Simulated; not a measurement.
Results of a calculation; reference values are marked as such.
All-electron atom: Ga3+ in [Ar] 3d10 (the NIST ground configuration). Level of theory: scalar-relativistic Kohn-Sham, SCAN, spin-polarised, spherical densities, finite nucleus; meta-GGA in the generalised Kohn-Sham scheme; Fermi nuclear charge, rms radius 3.9973 fm (a radial shooting solver on a logarithmic mesh with Libxc functionals).

X-ray form factor f0, the Fourier transform of the density (f0(0) = 28):

sin(theta)/lambda (1/angstrom)  f0 (electrons)
0.05                                    27.772
0.1                                     27.111
0.15                                    26.076
0.2                                     24.754
0.25                                    23.239
0.3                                     21.623
0.4                                     18.381
0.5                                     15.446
0.6                                     13.001
0.8                                      9.607
1                                        7.710
1.25                                     6.437
1.5                                      5.621
2                                        4.248

The calculation behind this took 0.22 s (wall time) on one thread of Arm Neoverse N1. The host was shared with other jobs, which can slow a run.
